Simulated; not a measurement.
Species: BPH$_{6}$, charge 0, singlet. BPH6 (SMILES B.P).
B3LYP-D3(BJ)/def2-TZVP minimum from the program:
```xyz
8

B      0.4472     1.0709     0.7449
H      1.5909     0.7859     0.9979
H      0.3181     2.0107     0.0011
H     -0.2889     1.0829     1.6995
P     -0.1786    -0.4276    -0.2975
H      0.4869    -0.7166    -1.5022
H     -1.5071    -0.4016    -0.7581
H     -0.1570    -1.7009     0.2993
```
Charge 0, spin multiplicity 1.

Quantity: atomisation energy (electronic, to ground-state atoms), in kcal/mol. Open shells are spin-unrestricted; no spin-orbit coupling. CBS(X,Y): correlation extrapolated as X^-3, Hartree-Fock from the larger set. A bracket is a step between two methods taken in the basis named. Functionals run without relativity, which enters their misses. Double hybrids freeze cores in their MP2 part. '+ core + X2C': CCSD(T) terms for core correlation (cc-pwCVTZ, 1s frozen past Ne) and scalar relativity (cc-pVTZ-DK). Where a partner has so few electrons that a lower coupled-cluster level is exact, that level stands in.

CCSD(T)/CBS(cc-pV(T+d)Z,cc-pV(Q+d)Z) + [CCSDT(Q) - CCSD(T)]/cc-pV(T+d)Z + core + X2C gives 549.0 kcal/mol.

What does PBE/def2-TZVPD give here, and how do the other levels compare?

PBE gives 548.2 kcal/mol, 0.8 kcal/mol below it. Differences of the others: r2SCAN/def2-TZVPD 2.6; B3LYP/def2-TZVPD 2.6; PBE0/def2-TZVPD -3.1; wB97M-V/def2-TZVPD 4.4; B2PLYP/def2-TZVPD -6.5; CCSD(T)/CBS(cc-pV(T+d)Z,cc-pV(Q+d)Z) + core + X2C -0.2 kcal/mol. Nearer than PBE: CCSD(T)/CBS(cc-pV(T+d)Z,cc-pV(Q+d)Z) + core + X2C.
